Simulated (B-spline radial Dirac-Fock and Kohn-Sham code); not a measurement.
# Magnetic form factor of the 4f shell of Lr⁵⁰⁺

System: Lr⁵⁰⁺, [Kr] 4d10 4f7.

Level of theory: Dirac-Fock orbitals of the configuration average with a finite nucleus; a radial finite-basis atomic code. ⟨j_K⟩ is the integral of the 4f radial density with the spherical Bessel function j_K(4πsr), s = sin θ/λ.

Hund's rules give S = 7/2, L = 0, J = 7/2 for 4f7, so g = 2.000, and the dipole approximation is F = ⟨j0⟩ + C₂⟨j2⟩ with C₂ = (2 − g)/g = 0.000.

```tsv
s (Å⁻¹)	⟨j0⟩	⟨j2⟩	⟨j4⟩	⟨j6⟩	F (dipole)
0	1.0000	0.0000	0.0000	0.0000	1.0000
0.06	0.9979	0.0008	0.0000	0.0000	0.9979
0.07	0.9972	0.0011	0.0000	0.0000	0.9972
0.09	0.9954	0.0018	0.0000	0.0000	0.9954
0.1	0.9943	0.0023	0.0000	0.0000	0.9943
0.12	0.9918	0.0033	0.0000	0.0000	0.9918
0.15	0.9872	0.0051	0.0000	0.0000	0.9872
0.18	0.9816	0.0073	0.0000	0.0000	0.9816
0.21	0.9751	0.0099	0.0000	0.0000	0.9751
0.25	0.9648	0.0140	0.0001	0.0000	0.9648
0.3	0.9497	0.0199	0.0002	0.0000	0.9497
0.36	0.9284	0.0282	0.0003	0.0000	0.9284
0.43	0.8993	0.0394	0.0006	0.0000	0.8993
0.51	0.8612	0.0538	0.0012	0.0000	0.8612
0.61	0.8072	0.0738	0.0024	0.0000	0.8072
0.73	0.7351	0.0994	0.0046	0.0001	0.7351
0.87	0.6446	0.1298	0.0087	0.0004	0.6446
1.04	0.5313	0.1644	0.0158	0.0009	0.5313
1.25	0.3958	0.1994	0.0282	0.0024	0.3958
1.49	0.2586	0.2244	0.0459	0.0056	0.2586
```

Radial moments of the shell: ⟨r²⟩ = 0.07765, ⟨r⁴⟩ = 0.009561, ⟨r⁶⟩ = 0.001718 in powers of bohr.

Values without a named source are computed, but for edge energies of neutral atoms, which are taken from tables.
